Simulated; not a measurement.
Computed with an electronic-structure code on PBE0-D4/def2-TZVP structures; ΔE is electronic, products minus reactants. CBS: MP2 limit from def2 TZ/QZ plus the TZ coupled-cluster correction, frozen cores. This one scheme is used for every species. Functionals use def2-TZVPP. B3LYP here is the variant with VWN-RPA as its local correlation; programs differ in this. One conformer a species, not always the lowest.

`CS[SiH2][SiH2]N` + `N[SiH](O)O` → `N[SiH2]O[SiH](N)O` + `CS[SiH3]`  (cleavage of the Si–Si bond)

| level | ΔE (kcal/mol) | difference from CCSD(T)/CBS |
| --- | --- | --- |
| PBE-D4 | -25.5 | 5.7 |
| r2SCAN-D4 | -30.5 | 0.7 |
| PBE0-D4 | -27.5 | 3.7 |
| B3LYP-D4 | -31.2 | 0.0 |
| ωB97X-V | -31.1 | 0.1 |
| ωB97M-V | -32.4 | -1.2 |
| B2PLYP | -32.4 | -1.2 |
| PBE | -25.5 | 5.7 |
| r2SCAN | -30.5 | 0.7 |
| PBE0 | -27.5 | 3.7 |
| B3LYP | -31.3 | -0.1 |
| HF/def2-TZVPP | -37.0 | -5.8 |
| MP2/def2-TZVPP | -33.0 | -1.8 |
| SCS-MP2/def2-TZVPP | -34.0 | -2.8 |
| CCSD/def2-TZVPP | -32.6 | -1.4 |
| CCSD(T)/def2-TZVPP | -32.0 | -0.8 |
| HF/def2-QZVPP | -37.4 | -6.2 |
| MP2/def2-QZVPP | -32.7 | -1.5 |
| SCS-MP2/def2-QZVPP | -33.6 | -2.4 |
| HF/CBS(def2) | -37.5 | -6.3 |
| MP2/CBS(def2) | -32.2 | -1.0 |
| CCSD/CBS(def2) | -31.8 | -0.6 |
| CCSD(T)/CBS | -31.2 | 0 |

Largest T1 diagnostic among the species: 0.011.

From PBE to PBE0 (25 % exact exchange), in def2-TZVPP and without D4, ΔE moves by −2.0 kcal/mol. In def2-TZVPP, CCSD(T) changes the Hartree–Fock value by +5.0 kcal/mol (the triples alone add +0.6 kcal/mol) and MP2 changes it by +4.0 kcal/mol.

CCSD(T)/CBS has its own doubt, a few kJ/mol and more with outer-core shells, so smaller differences from it don't rank the levels.

Wall-clock times of runs on species here (9 to 14 atoms): PBE0-D4/def2-TZVPP single point (4 runs), 1.2 to 2.4 s each on 2 to 4 threads, plus one NVIDIA H100 GPU for 2 of the runs; PBE0-D4/def2-TZVP vibrational analysis (2 runs), 39 s to 1.7 min each on 2 to 4 threads. They ran on AMD EPYC 7R13 or Arm Neoverse V2. The hosts and some GPUs were shared, so the times are rough. The program was a development build.
